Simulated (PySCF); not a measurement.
The aim was a calculation of C₃H₈SZn (SMILES C[CH2][Zn][S]C), singlet, geometry from GFN2-xTB (such geometries of metal compounds can be far from the true shape) with CASSCF/STO-3G (8 active orbitals) run with PySCF.

Input for PySCF:
```python
from pyscf import gto, scf, mcscf
import numpy

mol = gto.Mole()
mol.atom = '''
    Zn    0.309943    0.233306    0.680116
    C    -0.534320   -1.410591    1.594965
    C    -0.434205   -2.623893    0.679367
    H    -1.580121   -1.189454    1.804496
    H    -0.049983   -1.626062    2.543436
    H     0.602760   -2.890551    0.482851
    H    -0.931805   -2.453444   -0.274746
    H    -0.914371   -3.483341    1.151592
    S     0.583743    1.369747   -1.316323
    C    -1.004550    0.805183   -2.027032
    H    -1.449600    0.012594   -1.425241
    H    -0.797789    0.435734   -3.027066
    H    -1.678830    1.655186   -2.081436
'''
mol.basis = 'sto-3g'
mol.charge = 0
mol.spin = 0
mol.verbose = 3
mol.build()

mf = scf.RHF(mol)
mf.kernel()
mc = mcscf.CASSCF(mf, 8, 7)
mc.fix_spin_(ss=0.0)
mc.kernel()
occ = numpy.linalg.eigvalsh(mc.fcisolver.make_rdm1(mc.ci, mc.ncas, mc.nelecas))[::-1]
ss = mc.fcisolver.spin_square(mc.ci, mc.ncas, mc.nelecas)[0]
print('natural occupations', occ.round(4), ' <S^2>', round(ss, 4))
```

Output, abridged:

```
converged SCF energy = -2267.31787355302
Traceback (most recent call last):
  File "input.py", line 30, in <module>
    mc.kernel()
  File "site-packages/pyscf/mcscf/mc1step.py", line 870, in kernel
  File "site-packages/pyscf/mcscf/casci.py", line 875, in check_sanity
  File "site-packages/pyscf/mcscf/casci.py", line 825, in ncore
AssertionError
```

**Question.** What went wrong, and how is it mended?

**Answer.** The active electrons leave an odd number for the core. The run stops with an error: `AssertionError`. Mend: an even number of active electrons, here 6.
```diff
 mf.kernel()
-mc = mcscf.CASSCF(mf, 8, 7)
+mc = mcscf.CASSCF(mf, 8, 6)
 mc.fix_spin_(ss=0.0)
```
The mended run converges to -2267.51557 Eh, but to a singlet with four nearly singly occupied natural orbitals (occupations 1.26, 1.01, 0.99 and 0.74), not the closed shell expected of a Zn(II) compound. The mend removes the error; this minimal-basis solution should not be taken as the molecule's true ground state.
